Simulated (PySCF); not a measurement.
Two species compared at the same levels of theory.

First species: C7H11OPS.
Bonds: C1–S2, S2–C3, C3–C4 (aromatic), C4–P5 (aromatic), P5–C6 (aromatic), C6–C7, C7–C8, C7–C9, C6–O10 (aromatic), C3–O10 (aromatic). Hydrogens: H11, H12, H13 on C1; H14 on C4; H15 on C7; H16, H17, H18 on C8; H19, H20, H21 on C9.

Second species: C6H10F2O2.
SMILES: `[C@H]1(O[C@H]1CCC)OC(F)F`

Levels: PBE0/pcSseg-1 for dipole moment, HOMO energy, LUMO energy and HOMO–LUMO gap; GFN2-xTB for rotational constant A and rotational constant C. Geometries: GFN2-xTB. Each structure is a single optimised conformer of the isolated species, non-relativistic unless stated. Electronic properties by PySCF.

Dipoles, sizes and rotational constants follow the conformer. The torsions of the flexible species, by atom-mapped SMILES:
- `[CH3:1][S:2][c:3]1[cH:4][p:5][c:6]([CH:7]([CH3:8])[CH3:9])[o:10]1`: C1–S2–C3–C4 -179°, P5–C6–C7–C8 -84°
- `[CH3:1][CH2:2][CH2:3][C@@H:4]1[O:5][C@H:6]1[O:7][CH:8]([F:9])[F:10]`: C1–C2–C3–C4 -64°, C2–C3–C4–O5 165°, O5–C6–O7–C8 -65°, C6–O7–C8–F9 167°

Values for the first species:

- Dipole moment: 2.49 D
- HOMO energy: -5.85 eV
- LUMO energy: -0.68 eV
- HOMO–LUMO gap: 5.17 eV
- Rotational constant A: 1.749 GHz
- Rotational constant C: 0.498 GHz

(1) Estimate the same properties for the second species, and the change in each.

Answers

(1) 
```
             property      first     second  second less first
        dipole moment     2.49 D     3.05 D            +0.56 D
          HOMO energy   -5.85 eV   -8.56 eV           -2.71 eV
          LUMO energy   -0.68 eV    1.26 eV           +1.94 eV
        HOMO–LUMO gap    5.17 eV    9.82 eV           +4.65 eV
rotational constant A  1.749 GHz  2.754 GHz         +1.005 GHz
rotational constant C  0.498 GHz  0.549 GHz         +0.051 GHz
```

On the first: A dipole of 2.49 D is allowed in C1, and pure rotational transitions are dipole-allowed. In atomic units the dipole is 0.98 e·bohr (1 au = 2.5417 D).

On the second: The dipole matches unit charges of opposite sign 0.64 Å apart (1 e·Å = 4.8032 D). A dipole of 3.05 D is allowed in C1, and pure rotational transitions are dipole-allowed.

Timing: of two timed runs behind this (PBE0/pcSseg-1 NMR shielding; inputs of 20 to 21 atoms), the shorter took 42 s of wall time and the longer 43 s, on one thread of Arm Neoverse V1 or Intel Xeon 6975P-C. The hosts were shared, so the times are rough.
